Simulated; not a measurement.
One step, two centres

1,2-elimination, with the central atom changed down its group and all else kept; in the first member these bonds form or tighten: H–S; these break or loosen: B–S, H–S.

Gas-phase electronic energies, without zero-point energy, by CCSD(T) at an estimated basis limit (MP2 extrapolated from triple and quadruple zeta, plus CCSD(T) − MP2 in triple zeta); the program, def2-TZVPP and QZVPP, frozen cores, on PBE0-D4/def2-TZVP structures. Extrapolation: Hartree–Fock as exp(−7.88 √X), correlation as X^−2.97. All energies, in eV, count from the reactant; the end structure is reached by relaxing down from the saddle. Brackets give SMILES, or, where every atom is bracketed, only which atoms are joined. Steps whose reference was doubtful or whose search ended elsewhere are left out.

| reactants | products | saddle | end structure | saddle by PBE0-D4/TZ |
| --- | --- | --- | --- | --- |
| CH₅BS₂ ([CH3][B]([SH])[SH]) | CH₃BS ([CH3][B][S]) + H₂S | ? | 1.032 | 1.835 |
| CH₅GaS₂ ([CH3][Ga]([SH])[SH]) | CH₃GaS ([CH3][Ga][S]) + H₂S | 1.618 | 1.358 | 1.505 |

Problem. What is the height of the saddle for CH₅BS₂ ([CH3][B]([SH])[SH])? (An estimate is asked for; the value comes from the calculation.)

Solution. By the calculation: 1.911 eV relative to the reactant, the higher of the two.

Problem. How do the PBE0-D4 saddles lie against the coupled-cluster estimate?

Solution. Both lower, by 0.076 to 0.112 eV.

No T1 diagnostic of these runs exceeds 0.016. The filled d shells of Ga are correlated in sets not built for that, so values that involve them are less sure.

For scale, one of the runs: CCSD(T)/def2-TZVPP, 233 basis functions, launched by `dft run in.yaml --threads 4 --pin off --events-out ev --progress --plain --max-ram 9574MiB`. The run took 2.7 min on 4 CPU threads of an Intel Xeon (shared host), with 3.8 GiB of host memory at its peak.
